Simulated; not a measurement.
Trial structure: F2H4O2Si2 (intended: SMILES O[Si](F)(F)O[SiH3]), positions of F3 and O5 exchanged.

```xyz
10

O      2.5539     0.5908    -0.2077
Si     1.0010    -0.0612     0.1216
F     -0.1899     0.9161    -0.6503
F      0.9348    -1.6410    -0.4708
O      0.7557    -0.0718     1.7922
Si    -1.7187     0.2137    -0.2841
H      3.1833    -0.0132     0.2610
H     -1.7935    -1.1588    -0.8101
H     -2.7764     1.0117    -0.9212
H     -1.9501     0.2137     1.1693
```
Charge 0, spin multiplicity 1.

The numbers are results of PBE0/def2-TZVP, restricted, not measurements.

After 43 energy evaluations the energy has fallen by 503.6 kJ/mol and the intended bonds are there. Against the start: No longer counted as bonds: F3–Si6 (1.72 → 3.80 Å). Newly counted as bonds: O5–Si6 (3.24 → 1.64 Å). The end point (C1): very flat minimum (lowest mode 10 cm⁻¹; its symmetry is not resolved).

Final geometry:
```xyz
10

O      2.4856     0.5337     0.0417
Si     1.1671    -0.1350    -0.5977
F      1.0299     0.4470    -2.0530
F      1.3335    -1.6995    -0.7440
O     -0.1497     0.1613     0.2626
Si    -1.7778     0.0842     0.4755
H      2.6713     0.4097     0.9724
H     -2.2154    -1.3331     0.4757
H     -2.4582     0.8223    -0.6160
H     -2.0862     0.7095     1.7829
```

Another start of this set ends 1.45 kJ/mol lower at this level (same bonds; that end against this one: another conformation, H–O–Si–O torsions 180° against 49°; Cs). Bonds are judged by distance (1.2 times the sum of covalent radii, 1.32 for bridging hydrogen, 1.5 where pieces are held stiffly; atoms across a flat four-ring of two O, N, S or halogen bridges, and doubly bridged s-block atoms, are not joined).
